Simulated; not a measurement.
All-electron atom: Pt V in [Xe] 4f14 5d6.

Calculated with a radial shooting solver on a logarithmic mesh with Libxc functionals: Dirac Kohn-Sham, AM05, spin-unpolarised, spherical densities, finite nucleus; open shells are shared between the two j in proportion to 2j + 1; Fermi nuclear charge, rms radius 5.427 fm.

Energy parts (hartree):
part                       energy
total                 -18429.0353
kinetic                21067.5465
electron-nucleus      -46196.7109
Hartree                 7045.5969
exchange-correlation    -345.4677

Orbitals (lengths in bohr, moments of r in powers of bohr; <r^-3> diverges for s and p1/2):
[
 {"orbital": "1s1/2", "occ.": "2", "eigenvalue (hartree)": "-2876.169", "<1/r>": "93.83", "<r^4>": "4.532e-07", "<r^-3>": "-", "small-component weight": "8.74e-02"},
 {"orbital": "2s1/2", "occ.": "2", "eigenvalue (hartree)": "-506.5371", "<1/r>": "23.02", "<r^4>": "0.00006634", "<r^-3>": "-", "small-component weight": "2.00e-02"},
 {"orbital": "2p1/2", "occ.": "2", "eigenvalue (hartree)": "-485.8025", "<1/r>": "22.99", "<r^4>": "0.00003949", "<r^-3>": "-", "small-component weight": "2.01e-02"},
 {"orbital": "2p3/2", "occ.": "4", "eigenvalue (hartree)": "-422.3477", "<1/r>": "18.86", "<r^4>": "0.00006039", "<r^-3>": "19600", "small-component weight": "1.79e-02"},
 {"orbital": "3s1/2", "occ.": "2", "eigenvalue (hartree)": "-120.4051", "<1/r>": "8.449", "<r^4>": "0.002422", "<r^-3>": "-", "small-component weight": "6.65e-03"},
 {"orbital": "3p1/2", "occ.": "2", "eigenvalue (hartree)": "-111.0531", "<1/r>": "8.368", "<r^4>": "0.002114", "<r^-3>": "-", "small-component weight": "6.60e-03"},
 {"orbital": "3p3/2", "occ.": "4", "eigenvalue (hartree)": "-97.10633", "<1/r>": "7.291", "<r^4>": "0.002892", "<r^-3>": "4530", "small-component weight": "5.97e-03"},
 {"orbital": "3d3/2", "occ.": "4", "eigenvalue (hartree)": "-81.44779", "<1/r>": "7.191", "<r^4>": "0.001926", "<r^-3>": "790.3", "small-component weight": "5.86e-03"},
 {"orbital": "3d5/2", "occ.": "6", "eigenvalue (hartree)": "-78.43869", "<1/r>": "6.944", "<r^4>": "0.002117", "<r^-3>": "658.9", "small-component weight": "5.69e-03"},
 {"orbital": "4s1/2", "occ.": "2", "eigenvalue (hartree)": "-27.32871", "<1/r>": "3.573", "<r^4>": "0.05497", "<r^-3>": "-", "small-component weight": "2.24e-03"},
 {"orbital": "4p1/2", "occ.": "2", "eigenvalue (hartree)": "-23.35671", "<1/r>": "3.465", "<r^4>": "0.05890", "<r^-3>": "-", "small-component weight": "2.15e-03"},
 {"orbital": "4p3/2", "occ.": "4", "eigenvalue (hartree)": "-20.02729", "<1/r>": "3.089", "<r^4>": "0.08016", "<r^-3>": "1083", "small-component weight": "1.91e-03"},
 {"orbital": "4d3/2", "occ.": "4", "eigenvalue (hartree)": "-13.50059", "<1/r>": "2.885", "<r^4>": "0.09712", "<r^-3>": "168.7", "small-component weight": "1.71e-03"},
 {"orbital": "4d5/2", "occ.": "6", "eigenvalue (hartree)": "-12.88106", "<1/r>": "2.798", "<r^4>": "0.1067", "<r^-3>": "137.5", "small-component weight": "1.65e-03"},
 {"orbital": "5s1/2", "occ.": "2", "eigenvalue (hartree)": "-5.59573", "<1/r>": "1.445", "<r^4>": "1.458", "<r^-3>": "-", "small-component weight": "5.62e-04"},
 {"orbital": "4f5/2", "occ.": "6", "eigenvalue (hartree)": "-4.53229", "<1/r>": "2.410", "<r^4>": "0.2104", "<r^-3>": "28.03", "small-component weight": "1.27e-03"},
 {"orbital": "4f7/2", "occ.": "8", "eigenvalue (hartree)": "-4.40495", "<1/r>": "2.376", "<r^4>": "0.2231", "<r^-3>": "26.65", "small-component weight": "1.24e-03"},
 {"orbital": "5p1/2", "occ.": "2", "eigenvalue (hartree)": "-4.31117", "<1/r>": "1.324", "<r^4>": "2.046", "<r^-3>": "-", "small-component weight": "4.83e-04"},
 {"orbital": "5p3/2", "occ.": "4", "eigenvalue (hartree)": "-3.73957", "<1/r>": "1.192", "<r^4>": "2.878", "<r^-3>": "183.7", "small-component weight": "4.13e-04"},
 {"orbital": "5d3/2", "occ.": "2.4", "eigenvalue (hartree)": "-1.97744", "<1/r>": "0.9227", "<r^4>": "8.280", "<r^-3>": "18.43", "small-component weight": "2.56e-04"},
 {"orbital": "5d5/2", "occ.": "3.6", "eigenvalue (hartree)": "-1.91118", "<1/r>": "0.8952", "<r^4>": "9.195", "<r^-3>": "14.80", "small-component weight": "2.43e-04"},
 {"orbital": "6s1/2", "occ.": "0", "eigenvalue (hartree)": "-1.58913", "<1/r>": "0.5877", "<r^4>": "41.21", "<r^-3>": "-", "small-component weight": "1.21e-04"},
 {"orbital": "6p1/2", "occ.": "0", "eigenvalue (hartree)": "-1.26567", "<1/r>": "0.5161", "<r^4>": "68.71", "<r^-3>": "-", "small-component weight": "9.63e-05"},
 {"orbital": "6p3/2", "occ.": "0", "eigenvalue (hartree)": "-1.17055", "<1/r>": "0.4785", "<r^4>": "90.15", "<r^-3>": "31.42", "small-component weight": "8.62e-05"}
]

The highest occupied level is 5d5/2 at -52.006 eV. The density falls to 0.001 e/bohr^3 at r = 3.13 bohr.

Time and hardware: the calculation behind this needed 0.16 s of wall time on one thread (processor not recorded).
